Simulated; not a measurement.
Consider the formal exchange of groups at a C–Si bond: `BS[SiH2]C` + `F[SiH2][SiH2]F` → `C[SiH](F)[SiH2]F` + `BS[SiH3]`.

Gas-phase electronic energies from the program, PBE0-D4/def2-TZVP geometries. CCSD(T)/CBS is the MP2 limit (def2-TZVPP, def2-QZVPP) plus CCSD(T) − MP2 in def2-TZVPP, frozen cores. This one scheme is used for every species. DFT in def2-TZVPP. B3LYP here is the variant with VWN-RPA as its local correlation; programs differ in this. Each species was taken in one conformer, which may not be the lowest.

`BS[SiH2]C`:

```xyz
11

B     1.592   -1.743   -1.111
S     1.116   -1.053    0.452
Si   -0.382    0.363   -0.202
C    -1.058    1.226    1.304
H     1.091   -1.376   -2.131
H     2.434   -2.587   -1.097
H     0.255    1.327   -1.136
H    -1.448   -0.377   -0.924
H    -1.821    1.953    1.014
H    -1.512    0.510    1.992
H    -0.266    1.758    1.836
```

`F[SiH2][SiH2]F`:

```xyz
8

F     0.309   -0.907   -2.050
Si   -0.544   -0.780   -0.694
Si    0.543    0.780    0.694
F    -0.308    0.906    2.051
H    -1.916   -0.338   -1.051
H    -0.611   -2.124   -0.064
H     1.916    0.338    1.049
H     0.610    2.124    0.065
```

`C[SiH](F)[SiH2]F`:

```xyz
11

C    -0.610    1.054    1.235
Si    0.290    0.727   -0.358
F     1.818    1.218   -0.220
Si    0.353   -1.568   -0.883
F    -1.167   -2.094   -0.960
H    -0.146    0.523    2.069
H    -0.620    2.122    1.465
H    -1.646    0.713    1.149
H    -0.320    1.505   -1.470
H     0.996   -1.844   -2.195
H     1.050   -2.357    0.168
```

`BS[SiH3]`:

```xyz
8

B     0.506   -1.166   -1.139
S    -0.616   -1.201    0.236
Si   -0.430    0.841    0.901
H     1.097   -0.171   -1.434
H     0.641   -2.181   -1.750
H    -0.847    1.764   -0.181
H     0.973    1.118    1.292
H    -1.324    0.997    2.075
```

```csv
level,ΔE (kJ/mol),difference from CCSD(T)/CBS
PBE-D4,-5.8,-1.7
r2SCAN-D4,-5.5,-1.4
PBE0-D4,-5.3,-1.2
B3LYP-D4,-5.2,-1.1
ωB97X-V,-5.0,-0.9
ωB97M-V,-5.3,-1.2
B2PLYP,-4.3,-0.2
PBE,-5.5,-1.4
r2SCAN,-5.4,-1.3
PBE0,-5.0,-0.9
B3LYP,-4.8,-0.7
HF/def2-TZVPP,-3.4,0.7
MP2/def2-TZVPP,-3.4,0.7
SCS-MP2/def2-TZVPP,-3.3,0.8
CCSD/def2-TZVPP,-4.3,-0.2
CCSD(T)/def2-TZVPP,-4.4,-0.3
HF/def2-QZVPP,-3.0,1.1
MP2/def2-QZVPP,-3.0,1.1
SCS-MP2/def2-QZVPP,-3.0,1.1
HF/CBS(def2),-3.0,1.1
MP2/CBS(def2),-3.0,1.1
CCSD/CBS(def2),-4.0,0.1
CCSD(T)/CBS,-4.1,0
```

Largest T1 diagnostic among the species: 0.014.

CCSD(T)/CBS has its own doubt, a few kJ/mol and more with outer-core shells, so smaller differences from it don't rank the levels.

Wall times of runs on species here (8 to 11 atoms): PBE-D4/def2-TZVPP single point (4 runs), 2 to 2.8 s each; B3LYP-D4/def2-TZVPP single point (4 runs), 3.3 to 5.5 s each; wB97X-V/def2-TZVPP single point (4 runs), 6.5 to 8 s each; wB97M-V/def2-TZVPP single point (4 runs), 9 to 12 s each; PBE0-D4/def2-TZVP relaxation (4 runs), 21 to 29 s each; PBE0-D4/def2-TZVP vibrational analysis (3 runs), 72 s to 2.4 min each. They ran on 2 to 4 threads of various AMD EPYC, Arm Neoverse and Intel Xeon processors. The hosts were shared with other jobs. The program was a development build.
